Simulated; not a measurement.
Geometry (Å), basis def2-TZVPD:
```xyz
1

I      0.00000     0.00000     0.00000
```

Output of a run of the program:

```
WARN dft: RAYON_NUM_THREADS=1 ignored (pool sized by the plan → 1); use --threads N
Functional definition: r2SCANh
integrals: 0.01 GiB planned
369 factors; their error is unknown
mean field: 0.13 GiB planned
mean field evaluation 1: about -8105.4067 eV, gradient 2.1e1 eV
mean field evaluation 2: about -8105.3620 eV, gradient 2.3e1 eV
mean field evaluation 4: about -8106.3364 eV, gradient 1.3e-1 eV
mean field evaluation 8: about -8106.4325 eV, gradient 9.3e-4 eV
mean field -8106.43249583 eV, -297.9058994843 hartree, gradient 3.9e-5 eV, S^2 0.000000; 0 other end points of the search recorded, 0 dependent functions left out
reference -8106.43250738 eV, -297.9058999089 hartree; 13, 13 occupied and 46, 46 virtual orbitals, 369 factors
Total energy: -8106.43250738 eV, -297.9058999089 hartree
```

Task: Write an input that produces this run.

Result: This is not unique; one that fits is 
Input:
```yaml
crystal:
  periodic: [false, false, false]
  atoms:
    - {symbol: I, position_ang: [0.00000000, 0.00000000, 0.00000000]}
basis:
  gaussian:
    orbitals: def2-TZVPD
hamiltonian:
  xc: {name: r2SCANh}
total_charge: -1
scf: {lower_state_search: full}
```
